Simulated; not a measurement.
`CN(C)[Si]N` + HBr → `CN(C)[Si]Br` + NH₃ at 700 K and 1 bar (ligand exchange at the Si–N bond).

Computed with an electronic-structure code on PBE0-D4/def2-TZVP structures; ΔE is electronic, products minus reactants. CCSD(T)/CBS adds triple-zeta CCSD(T) − MP2 to the extrapolated MP2 energy (def2 sets, frozen cores). This one scheme is used for every species. For Br outer-core shells are correlated without core-valence functions, which leaves a few kJ/mol of doubt a bond. Scalar relativity is left out up to krypton. One conformer a species, not always the lowest.

| species | CCSD(T)/CBS energy (Eh) | H − E (kJ/mol) | S (J/(mol·K)) |
| --- | --- | --- | --- |
| `CN(C)[Si]N` | -479.42289 | 370.5 | 474.4 |
| HBr | -2573.91920 | 36.5 | 223.7 |
| `CN(C)[Si]Br` | -2996.85389 | 296.9 | 466.3 |
| NH₃ | -56.50880 | 116.9 | 226.5 |

H − E and S are ideal-gas, rigid-rotor, harmonic terms from PBE0-D4/def2-TZVP, for one conformer and one mirror image of each species. 1 Eh = 2625.50 kJ/mol, R = 8.31446 J/(mol·K).

Task: By hand: ΔE, ΔH, ΔS and ΔG.

Result: ΔE = (-2996.85389) + (-56.50880) − (-479.42289) − (-2573.91920) = -0.02060 Eh = -54.1 kJ/mol. Δ(H − E) = 296.9 + 116.9 − 370.5 − 36.5 = 6.8, so ΔH = -47.3 kJ/mol. ΔS = 466.3 + 226.5 − 474.4 − 223.7 = -5.3 J/(mol·K). ΔG = -47.3 − 700 × (-5.3)/1000 = -43.6 kJ/mol.

Task: By hand: the equilibrium constant, and the temperature at which ΔG would vanish if ΔH and ΔS stayed fixed.

Result: log₁₀ K = −ΔG/(RT ln 10) = 3.3. ΔG = 0 at ΔH/ΔS = 8925 K, far beyond where these terms or the molecules hold.

The number of gas molecules stays the same, so ΔS is small and ΔH decides. A doubt of 5 kJ/mol in ΔE shifts log₁₀ K by 0.4 here. Other conformers and mirror images would add mixing entropy, several J/(mol·K) or more a flexible species. These are equilibria of isolated gas molecules and say nothing of rates. Largest T1 diagnostic: 0.013 (customary marks: 0.02 for closed shells, 0.045 for open ones).

Wall-clock times of runs on species here (2 to 13 atoms): PBE0-D4/def2-TZVP relaxation (4 runs), 2.4 to 41 s each; PBE0-D4/def2-TZVP vibrational analysis (4 runs), 3.5 s to 3.4 min each. They ran on 2 to 4 threads of various AMD EPYC and Arm Neoverse processors. The hosts were shared with other jobs. The program was a development build.
